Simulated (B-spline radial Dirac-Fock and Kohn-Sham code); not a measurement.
**Elastic scattering of 77.8 keV electrons by neutral actinium**

Calculated with a radial atomic solver, using relativistic (Dirac) partial waves in the static field of the Dirac-Fock atom with Furness-McCarthy exchange, without polarisation or absorption potentials.

Input file task.json (cfg lists n, l and occupation; rrms is the nuclear radius in fm):

```json
{"items": [{
  "Z": 89,
  "q": 0,
  "cfg": [[1, 0, 2], [2, 0, 2], [2, 1, 6], [3, 0, 2], [3, 1, 6], [3, 2, 10], [4, 0, 2], [4, 1, 6], [4, 2, 10], [4, 3, 14], [5, 0, 2], [5, 1, 6], [5, 2, 10], [6, 0, 2], [6, 1, 6], [6, 2, 1], [7, 0, 2]],
  "A": 227,
  "rrms": 5.6697,
  "do": "elastic",
  "energies": [[77800.0, 0]],
  "theta": [5, 10, 15, 20, 25, 30, 35, 40, 45, 50, 55, 60, 65, 70, 75, 80, 85, 90, 95, 100, 105, 110, 115, 120, 125, 130, 135, 140, 145, 150, 155, 160, 165, 170, 175]
}]}
```

Launch: `python xray2_run.py task.json out`

```
θ (°)  dσ/dΩ (a₀²/sr)  Sherman function
    5            4.00             0.000
   10           0.445             0.000
   15           0.119             0.001
   20          0.0439             0.005
   25          0.0201             0.014
   30          0.0107             0.028
   35         0.00632             0.042
   40         0.00404             0.054
   45         0.00276             0.058
   50         0.00199             0.052
   55         0.00150             0.035
   60         0.00118             0.007
   65        0.000950            -0.032
   70        0.000787            -0.077
   75        0.000665            -0.129
   80        0.000573            -0.183
   85        0.000501            -0.237
   90        0.000443            -0.289
   95        0.000398            -0.337
  100        0.000360            -0.379
  105        0.000330            -0.414
  110        0.000305            -0.440
  115        0.000284            -0.457
  120        0.000267            -0.464
  125        0.000253            -0.462
  130        0.000241            -0.451
  135        0.000232            -0.431
  140        0.000224            -0.403
  145        0.000217            -0.368
  150        0.000212            -0.326
  155        0.000207            -0.280
  160        0.000204            -0.229
  165        0.000202            -0.175
  170        0.000200            -0.118
  175        0.000199            -0.059
```

The total elastic cross section is 1.31 a₀², the first transport cross section 0.00932 a₀² and the second, weighted with (3/2) sin²θ, 0.0195 a₀². The mean deflection is ⟨1 − cos θ⟩ = 0.00711, and 0.14 % of the collisions scatter beyond 90°.
